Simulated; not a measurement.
The gradient vanishes at this geometry of AlBr3.

```xyz
4

Al    -0.0002     0.0003     0.0002
Br    -1.8082    -1.3041    -0.0946
Br     0.0082     1.9739    -1.0408
Br     1.8002    -0.6701     1.1352
```
Charge 0, spin multiplicity 1.

Task: Minimum or saddle, according to r2SCAN/def2-TZVP, unrestricted?

Result: Minimum. Harmonic wavenumbers (cm⁻¹): 91, 91, 171, 231, 507, 508. No other multiplicity that converged ends lower. At this point <S²> = 0.00.
